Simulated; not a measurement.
## Nudged elastic band run: BCl$_{2}$H$_{4}$OP

input.yaml

```yaml
crystal:
  periodic: [false, false, false]
  atoms:
    - { symbol: B, position_ang: [0.072438, -0.489311, 0.0793] }
    - { symbol: O, position_ang: [-0.238291, -0.751465, 1.344871] }
    - { symbol: H, position_ang: [-1.150028, -0.57991, 1.5747] }
    - { symbol: Cl, position_ang: [1.714999, -0.755814, -0.463472] }
    - { symbol: Cl, position_ang: [-1.14101, 0.108955, -1.055518] }
    - { symbol: P, position_ang: [0.873364, 3.058564, 1.223551] }
    - { symbol: H, position_ang: [1.831432, 2.179329, 0.663651] }
    - { symbol: H, position_ang: [-0.067408, 2.853727, 0.184175] }
    - { symbol: H, position_ang: [0.310704, 2.064626, 2.062041] }
basis:
  gaussian: { orbitals: def2-SVP }
hamiltonian:
  xc: { name: BHLYP }
  dispersion: d4
neb:
  order_check: false
  images: 5
  f_tol: 0.05
  max_iterations: 60
  final_atoms:
    - { symbol: B, position_ang: [0.13255673, 0.68451756, 0.27730834] }
    - { symbol: O, position_ang: [-0.22929139, 0.03323805, 1.76041976] }
    - { symbol: H, position_ang: [-0.02510365, -0.90880432, 1.72687803] }
    - { symbol: Cl, position_ang: [1.34510278, -0.53764276, -0.33481246] }
    - { symbol: Cl, position_ang: [-1.479019, 0.61709825, -0.59433344] }
    - { symbol: P, position_ang: [0.69670223, 2.51811609, 0.65230015] }
    - { symbol: H, position_ang: [2.06746044, 2.25748994, 0.89174521] }
    - { symbol: H, position_ang: [0.8689675, 2.88684069, -0.70110101] }
    - { symbol: H, position_ang: [-1.17117565, 0.13784751, 1.93489442] }
  initial_path:
    images:
      - { positions_ang: [[0.072438, -0.489311, 0.0793], [-0.238291, -0.751465, 1.344871], [-1.150028, -0.57991, 1.5747], [1.714999, -0.755814, -0.463472], [-1.14101, 0.108955, -1.055518], [0.873364, 3.058564, 1.223551], [1.831432, 2.179329, 0.663651], [-0.067408, 2.853727, 0.184175], [0.310704, 2.064626, 2.062041]] }
      - { positions_ang: [[0.07158506, -0.33070698, 0.05123505], [-0.1689878, -0.50133537, 1.48064839], [-1.08194403, -0.49201636, 1.72975179], [1.71992659, -0.48909563, -0.58968972], [-1.25536206, 0.04448079, -1.04521123], [0.72210538, 2.72310231, 1.04853605], [1.69742991, 2.13568098, 1.00803587], [0.23385223, 2.85586781, -0.00800095], [0.26759472, 1.74272345, 1.93799375]] }
      - { positions_ang: [[0.07073213, -0.17210295, 0.0231701], [-0.0996846, -0.25120574, 1.61642579], [-1.01386006, -0.40412273, 1.88480357], [1.72485418, -0.22237726, -0.71590744], [-1.36971412, -0.01999342, -1.03490446], [0.57084675, 2.38764061, 0.87352109], [1.56342783, 2.09203296, 1.35242074], [0.53511246, 2.85800863, -0.20017691], [0.22448543, 1.42082089, 1.81394651]] }
      - { positions_ang: [[0.06987919, -0.01349893, -0.00489485], [-0.0303814, -0.00107611, 1.75220318], [-0.94577609, -0.31622909, 2.03985536], [1.72978177, 0.04434112, -0.84212516], [-1.48406618, -0.08446763, -1.02459768], [0.41958813, 2.05217892, 0.69850614], [1.42942574, 2.04838494, 1.69680561], [0.83637269, 2.86014944, -0.39235286], [0.18137615, 1.09891834, 1.68989926]] }
      - { positions_ang: [[0.0907717, 0.21917323, 0.08917288], [-0.09668473, 0.01036194, 1.75494204], [-0.63888528, -0.51375417, 1.93552958], [1.60155544, -0.14965351, -0.67302093], [-1.48238379, 0.14938766, -0.88117627], [0.51195949, 2.20749131, 0.68310414], [1.64210397, 2.1180866, 1.42845214], [0.84723763, 2.86904652, -0.49526891], [-0.26947445, 0.7785614, 1.77156431]] }
      - { positions_ang: [[0.11166422, 0.4518454, 0.18324061], [-0.16298806, 0.02179999, 1.7576809], [-0.33199446, -0.71127924, 1.8312038], [1.47332911, -0.34364813, -0.50391669], [-1.48070139, 0.38324295, -0.73775486], [0.60433086, 2.3628037, 0.66770214], [1.85478221, 2.18778827, 1.16009868], [0.85810256, 2.87794361, -0.59818496], [-0.72032505, 0.45820445, 1.85322937]] }
      - { positions_ang: [[0.13255673, 0.68451756, 0.27730834], [-0.22929139, 0.03323805, 1.76041976], [-0.02510365, -0.90880432, 1.72687803], [1.34510278, -0.53764276, -0.33481246], [-1.479019, 0.61709825, -0.59433344], [0.69670223, 2.51811609, 0.65230015], [2.06746044, 2.25748994, 0.89174521], [0.8689675, 2.88684069, -0.70110101], [-1.17117565, 0.13784751, 1.93489442]] }
```

Run as:

```bash
$ dft run input.yaml --threads 2 --pin off --max-ram 3072MiB --backend cpu --events-out ev --progress --plain --runs-dir out
```

Output, in part (warnings, iteration lines, the closing report on the highest movable image, with atoms numbered from 0):

```
NEB end point (image 0): max|allowed force component| = 1.591e-2 eV/Å (the criterion of neb.relax_end_points is 1.000e-2)
NEB end point (image 6): max|allowed force component| = 9.338e-3 eV/Å (the criterion of neb.relax_end_points is 1.000e-2)
NEB iter   1: max|band force component| = 3.165e1 eV/Å  barrier→ = 6.7738 eV  barrier← = 5.6635 eV  Δτ_max = 0.2000 Å  (186 SCF iters)
NEB iter   2: max|band force component| = 4.287e0 eV/Å  barrier→ = 4.3109 eV  barrier← = 3.2006 eV  Δτ_max = 0.2000 Å  (173 SCF iters)
NEB iter   3: max|band force component| = 3.976e0 eV/Å  barrier→ = 3.5577 eV  barrier← = 2.4474 eV  Δτ_max = 0.1988 Å  (161 SCF iters)
NEB iter   4: max|band force component| = 1.607e0 eV/Å  barrier→ = 3.3235 eV  barrier← = 2.2132 eV  Δτ_max = 0.2000 Å  (152 SCF iters)
NEB iter   5: max|band force component| = 1.086e0 eV/Å  barrier→ = 2.8000 eV  barrier← = 1.6897 eV  Δτ_max = 0.1930 Å  (149 SCF iters)
NEB iter   6: max|band force component| = 1.062e0 eV/Å  barrier→ = 2.4423 eV  barrier← = 1.3320 eV  Δτ_max = 0.1984 Å  (149 SCF iters)
NEB iter   7: max|band force component| = 1.246e0 eV/Å  barrier→ = 1.9525 eV  barrier← = 0.8422 eV  Δτ_max = 0.0995 Å  (148 SCF iters)
NEB iter   8: max|band force component| = 8.653e-1 eV/Å  barrier→ = 1.7388 eV  barrier← = 0.6285 eV  Δτ_max = 0.1016 Å  (148 SCF iters)
NEB iter   9: max|band force component| = 9.291e-1 eV/Å  barrier→ = 1.6323 eV  barrier← = 0.5220 eV  CI = image 3  Δτ_max = 0.2000 Å  (150 SCF iters)
NEB iter  10: max|band force component| = 1.455e0 eV/Å  barrier→ = 2.2455 eV  barrier← = 1.1352 eV  CI = image 3  Δτ_max = 0.0983 Å  (150 SCF iters)
NEB iter  11: max|band force component| = 1.137e0 eV/Å  barrier→ = 2.3157 eV  barrier← = 1.2054 eV  CI = image 3  Δτ_max = 0.1021 Å  (155 SCF iters)
NEB iter  12: max|band force component| = 9.820e-1 eV/Å  barrier→ = 2.2160 eV  barrier← = 1.1057 eV  CI = image 3  Δτ_max = 0.1599 Å  (153 SCF iters)
NEB iter  13: max|band force component| = 6.277e-1 eV/Å  barrier→ = 2.1154 eV  barrier← = 1.0051 eV  CI = image 3  Δτ_max = 0.0883 Å  (150 SCF iters)
NEB iter  14: max|band force component| = 3.271e-1 eV/Å  barrier→ = 2.0667 eV  barrier← = 0.9564 eV  CI = image 3  Δτ_max = 0.0656 Å  (153 SCF iters)
NEB iter  15: max|band force component| = 2.082e-1 eV/Å  barrier→ = 2.0483 eV  barrier← = 0.9380 eV  CI = image 3  Δτ_max = 0.0590 Å  (145 SCF iters)
NEB iter  16: max|band force component| = 1.559e-1 eV/Å  barrier→ = 2.0346 eV  barrier← = 0.9243 eV  CI = image 3  Δτ_max = 0.0423 Å  (147 SCF iters)
NEB iter  17: max|band force component| = 1.150e-1 eV/Å  barrier→ = 2.0321 eV  barrier← = 0.9218 eV  CI = image 3  Δτ_max = 0.0553 Å  (141 SCF iters)
NEB iter  18: max|band force component| = 2.481e-1 eV/Å  barrier→ = 2.0305 eV  barrier← = 0.9202 eV  CI = image 3  Δτ_max = 0.0275 Å  (149 SCF iters)
NEB iter  19: max|band force component| = 4.074e-2 eV/Å  barrier→ = 2.0298 eV  barrier← = 0.9195 eV  CI = image 3  Δτ_max = 0.0219 Å  (150 SCF iters)
NEB iter  20: max|band force component| = 8.742e-2 eV/Å  barrier→ = 2.0297 eV  barrier← = 0.9194 eV  CI = image 3  Δτ_max = 0.0109 Å  (32 SCF iters)
NEB iter  21: max|band force component| = 6.660e-2 eV/Å  barrier→ = 2.0293 eV  barrier← = 0.9190 eV  CI = image 3  Δτ_max = 0.0150 Å  (130 SCF iters)
NEB iter  22: max|band force component| = 2.632e-2 eV/Å  barrier→ = 2.0292 eV  barrier← = 0.9189 eV  CI = image 3  Δτ_max = 0.0063 Å  (232 SCF iters)
NEB iter  23: max|band force component| = 3.733e-2 eV/Å  barrier→ = 2.0292 eV  barrier← = 0.9189 eV  CI = image 3  Δτ_max = 0.0000 Å  (51 SCF iters)
Total energy: -37110.06578167 eV, -1363.7697633705 hartree
Atom 0 at     0.251299     0.220070     0.164493 Å, force     0.038992    -0.020312    -0.003409 eV/Å
Atom 1 at    -0.233993    -0.105448     1.560523 Å, force     0.007637     0.016051     0.016706 eV/Å
Atom 2 at    -1.052687    -0.604934     1.604582 Å, force    -0.004354     0.004641     0.000131 eV/Å
Atom 3 at     1.655685    -0.810670    -0.324754 Å, force    -0.011473     0.003540     0.001188 eV/Å
Atom 4 at    -1.163996     0.220241    -0.991776 Å, force    -0.015391     0.001705    -0.006607 eV/Å
Atom 5 at     0.690346     2.084670     0.785671 Å, force    -0.006599     0.031754     0.003864 eV/Å
Atom 6 at     2.043214     2.439684     0.866452 Å, force     0.002816    -0.005835    -0.004225 eV/Å
Atom 7 at     0.104327     3.126659     0.057134 Å, force     0.003333     0.001122     0.000155 eV/Å
Atom 8 at    -0.087995     1.118428     1.890976 Å, force    -0.014961    -0.032666    -0.007802 eV/Å
Dipole moment:    -0.191627     0.515126     0.558219 e Å
```

It converged. The band force fell under the threshold earlier too, but the program's further tests of the path sent the band on. Neighbouring images differ by up to 1.7 eV, so the band resolves the path poorly. A vibrational analysis at the climbing image gives one clearly imaginary mode, 1557i cm⁻¹: a first-order saddle point. The orbitals stay closed-shell, which can raise the energy where a bond breaks towards radicals; this wasn't checked here.

Final band (atoms are numbered from 1 in the order of the input):

| image | path coordinate (Å) | energy (eV) | P6–H9 (Å) | B1–P6 (Å) | O2–H9 (Å) |
| --- | --- | --- | --- | --- | --- |
| 0 | 0.00 | 0.00 | 1.42 | 3.81 | 2.96 |
| 1 | 0.74 | 0.07 | 1.41 | 3.49 | 2.33 |
| 2 | 1.48 | 1.77 | 1.43 | 2.73 | 1.70 |
| 3 | 2.22 | 2.03 | 1.66 | 2.01 | 1.28 |
| 4 | 3.16 | 1.18 | 2.45 | 1.97 | 0.97 |
| 5 | 4.11 | 1.13 | 2.83 | 1.96 | 0.96 |
| 6 | 5.05 | 1.11 | 3.29 | 1.95 | 0.96 |

Run time: 4 min on 2 threads of Arm Neoverse V2, with other jobs on the host, peak memory 0.25 GiB.
